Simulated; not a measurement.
Values are calculated unless marked as measured or tabulated.
Neutral tennessine inside a hard spherical wall (all orbitals vanish at R), configuration held at [Rn] 5f14 6d10 7s2 7p5 and not refilled when levels cross. Level of theory: scalar-relativistic Kohn-Sham, PBEsol, spin-unpolarised, spherical densities, finite nucleus; Fermi nuclear charge, rms radius 6.13 fm (estimated from 0.836 A^(1/3) + 0.57 fm) (a radial shooting solver on a logarithmic mesh with Libxc functionals). Eigenvalues in eV, with the zero of energy where the potential of the charges vanishes at infinity; a dash marks a level that is unbound or too diffuse for the functional's potential to be trusted. A positive occupied level is held by the wall or, in an anion where self-interaction has pushed it up, behind a barrier. The pressure on the wall is -dE/dV.

R (bohr)  E (hartree)  kinetic (hartree)    e(6p)    e(6d)    e(7s)   e(7p)  e(7d, empty)  e(6f, empty)  pressure (GPa)
free      -52876.9674          73064.684  -103.13  -31.197  -24.623  -6.198             -             -               0
20        -52876.9674          73064.684  -103.13  -31.197  -24.623  -6.198             -             -        < 0.0001
15        -52876.9674          73064.684  -103.13  -31.197  -24.623  -6.198         1.004         2.432        < 0.0001
8         -52876.9638          73064.717  -102.95  -31.022  -24.460  -6.053         2.805         6.452           0.170
7         -52876.9541          73064.791  -102.63  -30.709  -24.174  -5.787         3.882         7.845           0.830
6         -52876.9178          73065.027  -101.81  -29.909  -23.457  -5.067         5.961         9.915            4.26
5         -52876.7777          73065.803  -99.798  -27.993  -21.771  -3.120        10.478        13.480            24.2
3         -52872.9426          73083.687  -81.000  -10.734   -4.318  23.726        57.740        40.023            1900
2         -52844.2596          73198.203  -28.156   46.348   78.124  146.90        224.07        122.29           46300

Timing: 9 timed runs behind this needed 0.19 to 0.22 s of wall time each (median 0.2 s), on one thread (processor not recorded).
